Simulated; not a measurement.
The same ligand exchange along the group F, Cl, Br.

Program: an electronic-structure code. Geometries: PBE0-D4/def2-TZVP. ΔE: electronic, gas phase. CCSD(T)/CBS is the MP2 limit (def2-TZVPP, def2-QZVPP) plus CCSD(T) − MP2 in def2-TZVPP, frozen cores. This one scheme is used for every species. Functionals use def2-TZVPP. For Br outer-core shells are correlated without core-valence functions, which leaves a few kJ/mol of doubt a bond. Scalar relativity is left out up to krypton. One conformer a species, not always the lowest.

```json
{"reaction": "`CCB(N)F` + H₂S → `CCB(N)S` + H–F", "CCSD(T)/CBS(def2) (kJ/mol)": "66"}
{"reaction": "`CCB(N)Cl` + H₂S → `CCB(N)S` + HCl", "CCSD(T)/CBS(def2) (kJ/mol)": "?"}
{"reaction": "`CCB(N)Br` + H₂S → `CCB(N)S` + HBr", "CCSD(T)/CBS(def2) (kJ/mol)": "22"}
```

**Question.** Fill in the missing values. (Best estimate.)

**Answer.** Computed: `CCB(N)Cl` + H₂S → `CCB(N)S` + HCl: +25.8 kJ/mol.

Largest T1 diagnostic: 0.011, for `CCB(N)S`.

Wall times of runs on species here: PBE0-D4/def2-TZVP vibrational analysis (8 runs), 1.2 s to 3.4 min each. They ran on 2 to 4 threads of various AMD EPYC and Arm Neoverse processors (where recorded). Some shared hosts; development build.
